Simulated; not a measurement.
Consider the redistribution: `[CH3][In]([F])[GeH3]` + `ClC[SiH2][TeH]` → `[CH3][In]([F])[TeH]` + `ClC[SiH2][GeH3]`.

Gas-phase electronic energies from the program, PBE0-D4/def2-TZVP geometries. CCSD(T)/CBS adds triple-zeta CCSD(T) − MP2 to the extrapolated MP2 energy (def2 sets, frozen cores). Functionals use def2-TZVPP. B3LYP here is the variant with VWN-RPA as its local correlation; programs differ in this. Elements past krypton have def2 core potentials. For Ge, In, Te outer-core shells are correlated without core-valence functions, which leaves a few kJ/mol of doubt a bond. Scalar relativity is left out up to krypton. One conformer a species, not always the lowest.

```csv
level,ΔE (kJ/mol),difference from CCSD(T)/CBS
PBE-D4,-23.1,3.5
r2SCAN-D4,-25.7,0.9
PBE0-D4,-24.9,1.7
B3LYP-D4,-24.4,2.2
ωB97X-V,-26.0,0.6
ωB97M-V,-23.1,3.5
B2PLYP,-24.7,1.9
PBE,-22.1,4.5
r2SCAN,-25.4,1.2
PBE0,-24.0,2.6
B3LYP,-23.0,3.6
HF/def2-TZVPP,-29.8,-3.2
MP2/def2-TZVPP,-25.0,1.6
SCS-MP2/def2-TZVPP,-25.2,1.4
CCSD/def2-TZVPP,-26.7,-0.1
CCSD(T)/def2-TZVPP,-27.3,-0.7
HF/def2-QZVPP,-29.0,-2.4
MP2/def2-QZVPP,-24.3,2.3
SCS-MP2/def2-QZVPP,-24.6,2.0
HF/CBS(def2),-28.9,-2.3
MP2/CBS(def2),-24.3,2.3
CCSD/CBS(def2),-26.0,0.6
CCSD(T)/CBS,-26.6,0
```

Largest T1 diagnostic among the species: 0.014.

CCSD(T)/CBS has its own doubt, a few kJ/mol and more with outer-core shells, so smaller differences from it don't rank the levels.

Wall times of runs on species here (8 to 11 atoms): PBE-D4/def2-TZVPP single point (4 runs), 2.3 to 2.9 s each; r2SCAN-D4/def2-TZVPP single point (4 runs), 4.5 to 6.5 s each; MP2/def2-QZVPP single point (4 runs), 14 to 30 s each; CCSD(T)/def2-TZVPP single point (4 runs), 2.3 to 4.6 min each. They ran on 4 threads of Arm Neoverse V1 (where recorded). Some hosts were shared, so the times are rough. The program was a development build.
